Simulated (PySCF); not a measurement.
Isomers of C4H5F3OS, mass 158.001 u with the commonest isotopes. Method: PBE0/pcSseg-1 in PySCF (dipole) on a GFN2-xTB geometry, gas phase. One conformer each, none proved a minimum here; rigid rotors.

Question: Order these by out-of-plane moment Σ m c² = (Ia + Ib − Ic)/2, smallest first.
A. `[CH3:1][CH2:2][C:3](=[S:4])[O:5][C:6]([F:7])([F:8])[F:9]` with C1–C2–C3–S4 112°, C2–C3–O5–C6 177°
B. `[CH3:1][S:2][CH2:3][C:4](=[O:5])[C:6]([F:7])([F:8])[F:9]` with C1–S2–C3–C4 76°, S2–C3–C4–O5 -90°
C. `[CH3:1][CH2:2][S:3][C:4](=[O:5])[C:6]([F:7])([F:8])[F:9]` with C1–C2–S3–C4 -82°, C2–S3–C4–O5 -1°
D. `[CH3:1][C:2](=[S:3])[O:4][C@H:5]([F:6])[CH:7]([F:8])[F:9]` with C1–C2–O4–C5 177°, C2–O4–C5–F6 -154°, O4–C5–C7–F8 -179°
E. `[CH3:1][C:2](=[S:3])[O:4][CH2:5][C:6]([F:7])([F:8])[F:9]` with C1–C2–O4–C5 179°, C2–O4–C5–C6 174°

Answer: E (47.12 u·Å²), A (57.74 u·Å²), C (64.48 u·Å²), B (79.95 u·Å²), D (83.21 u·Å²).

Question: Order these by rotational constant C, smallest first.
A. `[CH3:1][S:2][CH2:3][C:4](=[O:5])[C:6]([F:7])([F:8])[F:9]` with C1–S2–C3–C4 76°, S2–C3–C4–O5 -90°
B. `[CH3:1][CH2:2][S:3][C:4](=[O:5])[C:6]([F:7])([F:8])[F:9]` with C1–C2–S3–C4 -82°, C2–S3–C4–O5 -1°
C. `[CH3:1][CH2:2][C:3](=[S:4])[O:5][C:6]([F:7])([F:8])[F:9]` with C1–C2–C3–S4 112°, C2–C3–O5–C6 177°
D. `[CH3:1][C:2](=[S:3])[O:4][CH2:5][C:6]([F:7])([F:8])[F:9]` with C1–C2–O4–C5 179°, C2–O4–C5–C6 174°

Answer: D (619.1 MHz), B (765.2 MHz), C (819.2 MHz), A (891.3 MHz).

Question: Order these by rotational constant A, smallest first.
A. `[CH3:1][C:2](=[S:3])[O:4][C@H:5]([F:6])[CH:7]([F:8])[F:9]` with C1–C2–O4–C5 177°, C2–O4–C5–F6 -154°, O4–C5–C7–F8 -179°
B. `[CH3:1][S:2][CH2:3][C:4](=[O:5])[C:6]([F:7])([F:8])[F:9]` with C1–S2–C3–C4 76°, S2–C3–C4–O5 -90°
C. `[CH3:1][CH2:2][C:3](=[S:4])[O:5][C:6]([F:7])([F:8])[F:9]` with C1–C2–C3–S4 112°, C2–C3–O5–C6 177°
D. `[CH3:1][C:2](=[S:3])[O:4][CH2:5][C:6]([F:7])([F:8])[F:9]` with C1–C2–O4–C5 179°, C2–O4–C5–C6 174°

Answer: C (2021 MHz), A (2145 MHz), B (2415 MHz), D (2737 MHz).

```tsv
SMILES	point group	Ia (u·Å²)	Ib (u·Å²)	Ic (u·Å²)	κ	μa (D)	μb (D)	μc (D)
CC(=S)OCC(F)(F)F	C1	184.65	725.95	816.35	-0.93	0.91	0.98	0.22
CCSC(=O)C(F)(F)F	C1	183.10	606.33	660.47	-0.93	3.00	0.81	0.05
CSCC(=O)C(F)(F)F	C1	209.23	517.69	567.02	-0.89	2.67	0.53	1.66
CC(=S)O[C@H](F)C(F)F	C1	235.65	591.60	660.83	-0.87	2.47	0.59	0.63
CCC(=S)OC(F)(F)F	C1	250.11	482.27	616.89	-0.62	2.40	1.67	0.51
```

Timing: 5 timed runs behind this (PBE0/pcSseg-1 NMR shielding; inputs of 14 atoms) took 23 to 28 s of wall time each (median 26 s), on one thread of Arm Neoverse V1 or Arm Neoverse V2 (where recorded). Some hosts were shared with other jobs, which can slow a run.
